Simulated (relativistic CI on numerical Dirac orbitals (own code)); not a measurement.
Level scheme of Lr45+

Method of calculation: Dirac-Coulomb-Breit CI, KLI orbitals optimised for each configuration, QED by a radiative potential, unscaled Slater integrals (own radial code, finite nucleus).

Configuration list (outside the closed core [Ar] 3d10): 4s2 4p6 4d10 4f12, 4s2 4p6 4d9 4f13, 4s2 4p6 4d10 4f11 5s, 4s2 4p6 4d8 4f14, 4s2 4p6 4d10 4f10 5s2, 4s2 4p6 4d10 4f11 5p, 4s2 4p5 4d10 4f13, 4s2 4p6 4d10 4f10 5s 5p, 4s2 4p6 4d9 4f12 5s, 4s2 4p4 4d10 4f14, 4s 4p6 4d10 4f13, 4s2 4p6 4d8 4f13 5s, 4s2 4p6 4d10 4f11 5f, 4s2 4p6 4d10 4f11 6p, 4p6 4d10 4f14, 4s 4p6 4d9 4f14. Levels of other configurations are missing.

The lowest level is 4s2 4p6 4d10 4f12 3H_6, with 94 % of that term; Hund's rules for 4s2 4p6 4d10 4f12 give 3H with J = 6, in agreement.

| No. | Configuration | Term | J | E (Ry) | % | Next component (%) | Landé g | jj configuration (%) |
| --- | --- | --- | --- | --- | --- | --- | --- | --- |
| 1 | 4s2 4p6 4d10 4f12 | 3H | 6 | 0.0000 | 94 | 6 1I | 1.148 | 4f7/2^6 (98) |
| 2 | 4s2 4p6 4d10 4f12 | 3F | 4 | 0.1335 | 60 | 36 1G | 1.135 | 4f7/2^6 (100) |
| 3 | 4s2 4p6 4d10 4f12 | 1D | 2 | 0.6516 | 53 | 27 3P | 1.061 | 4f7/2^6 (98) |
| 4 | 4s2 4p6 4d10 4f12 | 3P | 0 | 1.4895 | 60 | 40 1S |  | 4f7/2^6 (97) |
| 5 | 4s2 4p6 4d10 4f12 | 3H | 5 | 1.6638 | 100 |  | 1.026 | 4f5/2^5 4f7/2^7 (100) |
| 6 | 4s2 4p6 4d10 4f12 | 1G | 4 | 1.8338 | 37 | 36 3F | 1.031 | 4f5/2^5 4f7/2^7 (100) |
| 7 | 4s2 4p6 4d10 4f12 | 3F | 3 | 1.8807 | 100 |  | 1.076 | 4f5/2^5 4f7/2^7 (100) |
| 8 | 4s2 4p6 4d10 4f12 | 3P | 2 | 2.3429 | 57 | 40 3F | 1.146 | 4f5/2^5 4f7/2^7 (96) |
| 9 | 4s2 4p6 4d10 4f12 | 1I | 6 | 2.4675 | 94 | 6 3H | 1.003 | 4f5/2^5 4f7/2^7 (98) |
| 10 | 4s2 4p6 4d10 4f12 | 3P | 1 | 2.6588 | 100 |  | 1.494 | 4f5/2^5 4f7/2^7 (100) |
| 11 | 4s2 4p6 4d10 4f12 | 3H | 4 | 3.4748 | 70 | 27 1G | 0.861 | 4f5/2^4 4f7/2^8 (100) |
| 12 | 4s2 4p6 4d10 4f12 | 1D | 2 | 3.9286 | 45 | 40 3F | 0.936 | 4f5/2^4 4f7/2^8 (97) |
| 13 | 4s2 4p6 4d10 4f12 | 1S | 0 | 5.0226 | 60 | 40 3P |  | 4f5/2^4 4f7/2^8 (97) |
| 14 | 4s2 4p6 4d10 4f11 5s | 5I° | 8 | 24.7775 | 79 | 20 3K° | 1.215 | 4f7/2^5 5s (96) |
| 15 | 4s2 4p6 4d10 4f11 5s | 3I° | 7 | 24.9704 | 56 | 20 5I° | 1.109 | 4f7/2^5 5s (97) |
| 16 | 4s2 4p6 4d10 4f11 5s | 3G° | 5 | 25.2033 | 46 | 37 5F° | 1.235 | 4f7/2^5 5s (99) |
| 17 | 4s2 4p6 4d10 4f11 5s | 3F° | 4 | 25.3105 | 25 | 24 1G° | 1.046 | 4f7/2^5 5s (99) |
| 18 | 4s2 4p6 4d10 4f11 5s | 3H° | 6 | 25.3589 | 50 | 39 5G° | 1.211 | 4f7/2^5 5s (97) |
| 19 | 4s2 4p6 4d10 4f11 5s | 1H° | 5 | 25.4813 | 27 | 26 3G° | 1.058 | 4f7/2^5 5s (96) |
| 20 | 4s2 4p6 4d10 4f11 5s | 3P° | 2 | 25.4930 | 39 | 23 3D° | 1.405 | 4f7/2^5 5s (99) |
| 21 | 4s2 4p6 4d10 4f11 5s | 3D° | 1 | 25.5454 | 40 | 24 1P° | 0.920 | 4f7/2^5 5s (99) |
| 22 | 4s2 4p6 4d10 4f11 5s | 3D° | 3 | 25.9551 | 61 | 14 5D° | 1.298 | 4f7/2^5 5s (95) |
| 23 | 4s2 4p6 4d10 4f11 5s | 3D° | 2 | 26.0237 | 34 | 32 1D° | 1.014 | 4f7/2^5 5s (94) |
| 24 | 4s2 4p6 4d10 4f11 5s | 3F° | 4 | 26.1992 | 48 | 20 5D° | 1.263 | 4f7/2^5 5s (93) |
| 25 | 4s2 4p6 4d10 4f11 5s | 3F° | 3 | 26.2886 | 27 | 26 1F° | 1.035 | 4f7/2^5 5s (93) |
| 26 | 4s2 4p6 4d10 4f11 5s | 5I° | 7 | 26.4571 | 71 | 22 3I° | 1.152 | 4f5/2^5 4f7/2^6 5s (98) |
| 27 | 4s2 4p6 4d10 4f11 5s | 5I° | 6 | 26.5362 | 51 | 40 3I° | 1.034 | 4f5/2^5 4f7/2^6 5s (98) |
| 28 | 4s2 4p6 4d10 4f11 5s | 5F° | 5 | 26.8378 | 38 | 26 3H° | 1.142 | 4f5/2^5 4f7/2^6 5s (98) |
| 29 | 4s2 4p6 4d10 4f11 5s | 3H° | 4 | 26.8535 | 32 | 27 5F° | 0.987 | 4f5/2^5 4f7/2^6 5s (98) |
| 30 | 4s2 4p6 4d10 4f11 5s | 5G° | 6 | 26.9216 | 39 | 33 3H° | 1.187 | 4f5/2^5 4f7/2^6 5s (97) |
| 31 | 4s2 4p6 4d10 4f11 5s | 5F° | 4 | 26.9972 | 31 | 28 3F° | 1.155 | 4f5/2^5 4f7/2^6 5s (98) |
| 32 | 4s2 4p6 4d10 4f11 5s | 5G° | 5 | 27.0182 | 27 | 23 1H° | 1.066 | 4f5/2^5 4f7/2^6 5s (96) |
| 33 | 4s2 4p6 4d10 4f11 5s | 3G° | 3 | 27.0193 | 34 | 32 5F° | 1.018 | 4f5/2^5 4f7/2^6 5s (99) |
| 34 | 4s2 4p6 4d10 4f11 5s | 5S° | 2 | 27.0236 | 49 | 21 3D° | 1.508 | 4f5/2^5 4f7/2^6 5s (98) |
| 35 | 4s2 4p6 4d10 4f11 5s | 3K° | 8 | 27.0300 | 59 | 20 5I° | 1.118 | 4f5/2^5 4f7/2^6 5s (94) |
| 36 | 4s2 4p6 4d10 4f11 5s | 3K° | 7 | 27.1135 | 33 | 23 1K° | 1.003 | 4f5/2^5 4f7/2^6 5s (96) |
| 37 | 4s2 4p6 4d10 4f11 5s | 3S° | 1 | 27.1218 | 44 | 26 5F° | 1.090 | 4f5/2^5 4f7/2^6 5s (99) |
| 38 | 4s2 4p6 4d10 4f11 5s | 5G° | 5 | 27.1988 | 43 | 31 3G° | 1.215 | 4f5/2^5 4f7/2^6 5s (96) |
| 39 | 4s2 4p6 4d10 4f11 5s | 3D° | 3 | 27.2926 | 50 | 23 3F° | 1.269 | 4f5/2^5 4f7/2^6 5s (97) |
| 40 | 4s2 4p6 4d10 4f11 5s | 3G° | 4 | 27.2931 | 35 | 32 5G° | 1.102 | 4f5/2^5 4f7/2^6 5s (97) |
| 41 | 4s2 4p6 4d10 4f11 5s | 1D° | 2 | 27.3592 | 36 | 21 3D° | 0.994 | 4f5/2^5 4f7/2^6 5s (96) |
| 42 | 4s2 4p6 4d10 4f11 5s | 3P° | 0 | 27.3805 | 77 | 23 5D° |  | 4f5/2^5 4f7/2^6 5s (100) |
| 43 | 4s2 4p6 4d10 4f11 5s | 3P° | 1 | 27.4393 | 48 | 26 1P° | 1.305 | 4f5/2^5 4f7/2^6 5s (99) |
| 44 | 4s2 4p6 4d10 4f11 5s | 3I° | 7 | 27.4668 | 68 | 18 1K° | 1.092 | 4f5/2^5 4f7/2^6 5s (99) |
| 45 | 4s2 4p6 4d10 4f11 5s | 3I° | 6 | 27.4752 | 54 | 24 3K° | 1.000 | 4f5/2^5 4f7/2^6 5s (98) |

Energies count from the lowest computed level; ° marks odd parity. Filled j subshells are mostly left out of the jj labels.

The mean weight of the leading LS term, summed over parents, in these 45 levels is 53 %, and that of the leading jj configuration (from the same eigenvectors) 97 %, so jj coupling describes them better and the LS labels are nominal.

At this charge energies of transitions that change n are usually good to better than 1 %, and those within a shell (Δn = 0) to a few per cent.

LS names give the leading component of a level, which can be under half, so a name can repeat, a term be missing and a line seem to break the LS rules.

Run time: the calculation behind this took 1.9 s of wall time on one thread (processor not recorded).
